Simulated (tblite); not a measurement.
A geometry optimisation, step by step.

Compound: C2H4F3Si (doublet state).
Bonds: F1–C2, C2–F3, C2–F4, C2–C5, C5–Si6. Hydrogens: H7, H8 on C5; H9, H10 on Si6.

Computed with GFN2-xTB (tblite), gas phase: L-BFGS steps from a force-field or distance-geometry start until the largest atomic force falls under 0.01 eV/Å. 9 of its 27 geometries are shown.

Step 0: E = -604.0248 eV, largest atomic force 2.228 eV/Å
```
atom  x, y, z in Å  |  force x, y, z in eV/Å
F1     -1.034    1.513    0.209   -0.131  -0.195   0.252
C2     -1.046    0.183    0.375    0.442  -0.620   0.014
F3     -0.761   -0.084    1.684   -0.381   0.361  -0.645
F4     -2.301   -0.251    0.135    0.037   0.311   0.365
C5     -0.076   -0.515   -0.537   -0.962  -0.461  -0.785
Si6     1.684   -0.015   -0.332    1.711   1.015   1.004
H7     -0.161   -1.593   -0.403   -0.271  -0.022   0.164
H8     -0.374   -0.311   -1.574   -0.219   0.019   0.203
H9      1.893    1.425   -0.610   -0.070  -0.416  -0.048
H10     2.186   -0.348    1.030   -0.156   0.008  -0.525
```

Step 3: E = -604.1522 eV, largest atomic force 0.328 eV/Å
```
atom  x, y, z in Å  |  force x, y, z in eV/Å
F1     -1.038    1.500    0.220    0.055  -0.061  -0.017
C2     -1.033    0.162    0.365   -0.018   0.017  -0.128
F3     -0.776   -0.070    1.662    0.032  -0.029   0.024
F4     -2.304   -0.236    0.155   -0.071   0.040   0.094
C5     -0.080   -0.529   -0.560    0.224  -0.028  -0.053
Si6     1.731    0.021   -0.296   -0.166   0.016   0.001
H7     -0.177   -1.600   -0.395   -0.105  -0.054  -0.001
H8     -0.392   -0.308   -1.578   -0.128  -0.016  -0.074
H9      1.892    1.418   -0.615    0.047   0.248  -0.116
H10     2.185   -0.352    1.019    0.130  -0.133   0.270
```

Step 6: E = -604.1641 eV, largest atomic force 0.175 eV/Å
```
atom  x, y, z in Å  |  force x, y, z in eV/Å
F1     -1.032    1.494    0.219    0.067   0.033  -0.083
C2     -1.031    0.158    0.356   -0.006   0.002   0.062
F3     -0.774   -0.071    1.657    0.085  -0.062  -0.024
F4     -2.309   -0.230    0.166    0.022  -0.007  -0.020
C5     -0.071   -0.534   -0.569   -0.173   0.010   0.022
Si6     1.730    0.033   -0.283   -0.021   0.084   0.115
H7     -0.189   -1.605   -0.395    0.007   0.014  -0.053
H8     -0.405   -0.311   -1.584    0.019  -0.058   0.010
H9      1.895    1.436   -0.627    0.000  -0.007  -0.012
H10     2.195   -0.364    1.038    0.001  -0.008  -0.017
```

Step 10: E = -604.1685 eV, largest atomic force 0.065 eV/Å
```
atom  x, y, z in Å  |  force x, y, z in eV/Å
F1     -1.020    1.494    0.208    0.011  -0.017   0.019
C2     -1.031    0.157    0.357    0.011  -0.006  -0.029
F3     -0.761   -0.079    1.653    0.017   0.018  -0.008
F4     -2.310   -0.227    0.170   -0.014   0.034   0.033
C5     -0.080   -0.535   -0.570    0.054  -0.017  -0.017
Si6     1.719    0.048   -0.264   -0.063  -0.013  -0.010
H7     -0.193   -1.606   -0.402    0.015  -0.014  -0.002
H8     -0.409   -0.319   -1.586    0.012   0.004  -0.012
H9      1.896    1.443   -0.632   -0.020  -0.007   0.024
H10     2.199   -0.370    1.044   -0.023   0.018   0.003
```

Step 13: E = -604.1693 eV, largest atomic force 0.061 eV/Å
```
atom  x, y, z in Å  |  force x, y, z in eV/Å
F1     -1.016    1.492    0.208    0.018   0.011  -0.007
C2     -1.030    0.156    0.354    0.002   0.002   0.014
F3     -0.755   -0.079    1.650    0.014  -0.002  -0.003
F4     -2.312   -0.222    0.175    0.004   0.010   0.013
C5     -0.080   -0.538   -0.573   -0.057  -0.016  -0.014
Si6     1.711    0.050   -0.260    0.044  -0.021  -0.027
H7     -0.191   -1.609   -0.405    0.009  -0.022  -0.002
H8     -0.407   -0.321   -1.589    0.008  -0.001  -0.023
H9      1.893    1.442   -0.629   -0.023   0.033   0.013
H10     2.195   -0.367    1.044   -0.019   0.007   0.034
```

Step 16: E = -604.1704 eV, largest atomic force 0.068 eV/Å
```
atom  x, y, z in Å  |  force x, y, z in eV/Å
F1     -1.005    1.492    0.206    0.022   0.010  -0.030
C2     -1.027    0.154    0.352    0.002   0.008   0.013
F3     -0.743   -0.078    1.647    0.013  -0.024   0.009
F4     -2.314   -0.211    0.186    0.008  -0.012  -0.003
C5     -0.084   -0.545   -0.579    0.010   0.017   0.008
Si6     1.705    0.049   -0.259    0.067   0.013   0.004
H7     -0.187   -1.616   -0.409   -0.032   0.013  -0.016
H8     -0.404   -0.324   -1.596   -0.025  -0.025   0.004
H9      1.883    1.446   -0.622   -0.030  -0.015   0.018
H10     2.185   -0.362    1.050   -0.035   0.014  -0.008
```

Step 20: E = -604.1717 eV, largest atomic force 0.060 eV/Å
```
atom  x, y, z in Å  |  force x, y, z in eV/Å
F1     -0.990    1.491    0.200    0.000  -0.014   0.015
C2     -1.021    0.154    0.352    0.035  -0.005  -0.017
F3     -0.729   -0.082    1.644   -0.001   0.016  -0.010
F4     -2.312   -0.203    0.196    0.041  -0.005  -0.016
C5     -0.084   -0.548   -0.584    0.022  -0.006  -0.006
Si6     1.709    0.048   -0.261   -0.057  -0.016  -0.010
H7     -0.191   -1.620   -0.416   -0.015   0.013   0.009
H8     -0.406   -0.332   -1.602   -0.015   0.008   0.021
H9      1.866    1.450   -0.610   -0.007   0.015  -0.002
H10     2.167   -0.354    1.058   -0.005  -0.005   0.016
```

Step 23: E = -604.1722 eV, largest atomic force 0.033 eV/Å
```
atom  x, y, z in Å  |  force x, y, z in eV/Å
F1     -0.983    1.490    0.198    0.008   0.014   0.007
C2     -1.015    0.154    0.350   -0.001   0.005   0.011
F3     -0.722   -0.082    1.642    0.015   0.009   0.008
F4     -2.307   -0.201    0.198    0.010  -0.017  -0.026
C5     -0.083   -0.551   -0.586   -0.027  -0.012  -0.006
Si6     1.705    0.048   -0.261    0.018   0.013   0.013
H7     -0.195   -1.620   -0.418    0.000  -0.025   0.016
H8     -0.409   -0.335   -1.602   -0.008   0.019  -0.015
H9      1.857    1.452   -0.605   -0.007  -0.005  -0.002
H10     2.159   -0.351    1.062   -0.009  -0.003  -0.006
```

Step 26: E = -604.1724 eV, largest atomic force 0.008 eV/Å
```
atom  x, y, z in Å  |  force x, y, z in eV/Å
F1     -0.979    1.491    0.199    0.003   0.000   0.001
C2     -1.012    0.154    0.350   -0.005   0.000   0.000
F3     -0.718   -0.081    1.642    0.004   0.002   0.001
F4     -2.303   -0.202    0.196   -0.008  -0.002  -0.002
C5     -0.083   -0.552   -0.588    0.006   0.002   0.002
Si6     1.704    0.048   -0.261    0.004   0.002   0.001
H7     -0.196   -1.623   -0.417    0.002   0.000  -0.001
H8     -0.412   -0.334   -1.603    0.001   0.000   0.001
H9      1.853    1.453   -0.603   -0.004  -0.002  -0.003
H10     2.155   -0.350    1.064   -0.004  -0.004  -0.002
```

**Question.** Summarise the path.

**Answer.** The energy falls by 14.24 kJ/mol from step 0 to step 26; nine tenths of that is first reached at step 4. It falls at every step. The largest force goes from 2.228 to 0.008 eV/Å. Among the bonds C5–Si6 changes most, from 1.841 to 1.914 Å; the atoms move by 0.063 Å rms after alignment.

**Question.** Follow the three bonds and two angles with the largest change from start to end.

**Answer.** 
| step | E above end (kJ/mol) | largest force (eV/Å) | C5–Si6 (Å) | Si6–H10 (Å) | Si6–H9 (Å) | H9–Si6–H10 (°) | C2–C5–Si6 (°) |
| --- | --- | --- | --- | --- | --- | --- | --- |
| 0 | 14.24 | 2.228 | 1.841 | 1.490 | 1.481 | 110.0 | 115.0 |
| 1 | 6.00 | 0.874 | 1.886 | 1.465 | 1.461 | 111.9 | 113.7 |
| 2 | 3.05 | 0.431 | 1.906 | 1.446 | 1.447 | 113.7 | 113.0 |
| 3 | 1.94 | 0.328 | 1.911 | 1.440 | 1.443 | 114.7 | 112.7 |
| 5 | 1.04 | 0.158 | 1.909 | 1.450 | 1.450 | 115.8 | 112.2 |
| 6 | 0.80 | 0.175 | 1.910 | 1.455 | 1.455 | 116.2 | 111.9 |
| 7 | 0.61 | 0.152 | 1.913 | 1.459 | 1.458 | 116.6 | 111.6 |
| 8 | 0.49 | 0.114 | 1.916 | 1.459 | 1.459 | 117.1 | 111.3 |
| 9 | 0.42 | 0.073 | 1.917 | 1.456 | 1.456 | 117.4 | 111.0 |
| 10 | 0.37 | 0.065 | 1.916 | 1.454 | 1.454 | 117.6 | 110.9 |
| 11 | 0.35 | 0.059 | 1.915 | 1.452 | 1.452 | 117.6 | 110.8 |
| 12 | 0.32 | 0.047 | 1.912 | 1.451 | 1.451 | 117.6 | 110.7 |
| 14 | 0.26 | 0.081 | 1.910 | 1.453 | 1.452 | 117.4 | 110.3 |
| 15 | 0.22 | 0.091 | 1.910 | 1.454 | 1.454 | 117.2 | 110.1 |
| 16 | 0.19 | 0.068 | 1.912 | 1.454 | 1.454 | 117.1 | 109.9 |
| 17 | 0.16 | 0.055 | 1.915 | 1.454 | 1.454 | 117.0 | 109.7 |
| 18 | 0.13 | 0.069 | 1.917 | 1.454 | 1.454 | 117.0 | 109.7 |
| 19 | 0.10 | 0.058 | 1.918 | 1.453 | 1.453 | 116.9 | 109.6 |
| 20 | 0.07 | 0.060 | 1.917 | 1.453 | 1.453 | 116.8 | 109.5 |
| 21 | 0.05 | 0.046 | 1.916 | 1.453 | 1.453 | 116.7 | 109.4 |
| 23 | 0.02 | 0.033 | 1.913 | 1.454 | 1.454 | 116.6 | 109.2 |
| 24 | 0.01 | 0.033 | 1.913 | 1.455 | 1.455 | 116.6 | 109.0 |
| 25 | 0.00 | 0.020 | 1.914 | 1.454 | 1.455 | 116.6 | 108.9 |
| 26 | 0.00 | 0.008 | 1.914 | 1.454 | 1.454 | 116.6 | 108.9 |

What follows is the cost of the whole relaxation. The run took under 0.1 s wall on Arm Neoverse V2, one thread, shared host with 96 logical CPUs at a one-minute load of 66.
